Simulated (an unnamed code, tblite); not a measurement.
Cost and result up the ladder for (Me2In-mu-CCH)2 (C₈H₁₄In₂) (24 atoms). Total charge 0; singlet. Geometry: PBE-D4/def2-SVP.

| atom | x (Å) | y (Å) | z (Å) |
| --- | --- | --- | --- |
| In1 | -0.792 | -1.430 | 0.135 |
| C2 | -0.811 | -2.042 | 2.218 |
| C3 | -1.470 | -2.092 | -1.818 |
| C4 | 1.449 | -0.819 | -0.242 |
| C5 | 2.503 | -1.452 | -0.417 |
| In6 | 0.793 | 1.433 | -0.135 |
| C7 | 1.471 | 2.070 | 1.828 |
| C8 | 0.824 | 2.083 | -2.206 |
| C9 | -1.449 | 0.825 | 0.221 |
| C10 | -2.525 | 1.422 | 0.385 |
| H11 | -0.241 | -1.296 | 2.804 |
| H12 | -1.851 | -2.085 | 2.593 |
| H13 | -0.337 | -3.036 | 2.331 |
| H14 | -2.571 | -2.211 | -1.823 |
| H15 | -1.181 | -1.327 | -2.564 |
| H16 | -0.994 | -3.056 | -2.080 |
| H17 | 3.423 | -2.004 | -0.571 |
| H18 | 1.117 | 1.334 | 2.574 |
| H19 | 1.057 | 3.067 | 2.072 |
| H20 | 2.577 | 2.114 | 1.853 |
| H21 | 0.305 | 3.055 | -2.308 |
| H22 | 0.302 | 1.323 | -2.818 |
| H23 | 1.868 | 2.184 | -2.560 |
| H24 | -3.465 | 1.943 | 0.529 |

The unnamed code on 2 threads of AMD EPYC 7R13 on a shared host and a share (18 GiB) of an NVIDIA H100 80GB HBM3; xTB runs through tblite. Times are rough, summed over both states, and most runs start from the orbitals of an earlier one. PBE0-D4/def2-TZVP serves as the yardstick here, not as an exact answer. The other state is a triplet.

In the def2 sets In takes a core potential; there is no spin–orbit coupling. The xTB rows come from tblite. Single mean-field runs in def2-TZVP are fitted with def2-universal-jkfit.

xTB has no spin-polarisation term.

```json
{"level": "GFN2-xTB", "functions": "64", "vertical triplet (eV)": "3.49", "difference from PBE0-D4/def2-TZVP (eV)": "-0.91"}
{"level": "GFN1-xTB", "functions": "78", "vertical triplet (eV)": "3.75", "difference from PBE0-D4/def2-TZVP (eV)": "-0.65"}
{"level": "PBE-D4/def2-TZVP", "functions": "432", "wall time": "6.7 s", "vertical triplet (eV)": "3.99", "difference from PBE0-D4/def2-TZVP (eV)": "-0.40"}
{"level": "PBE0-D4/def2-TZVP", "functions": "432", "wall time": "12 s", "vertical triplet (eV)": "4.40", "difference from PBE0-D4/def2-TZVP (eV)": "0.00"}
{"level": "r2SCAN-D4/def2-TZVP (with forces)", "functions": "432", "wall time": "14 s", "vertical triplet (eV)": "4.25", "difference from PBE0-D4/def2-TZVP (eV)": "-0.15"}
```
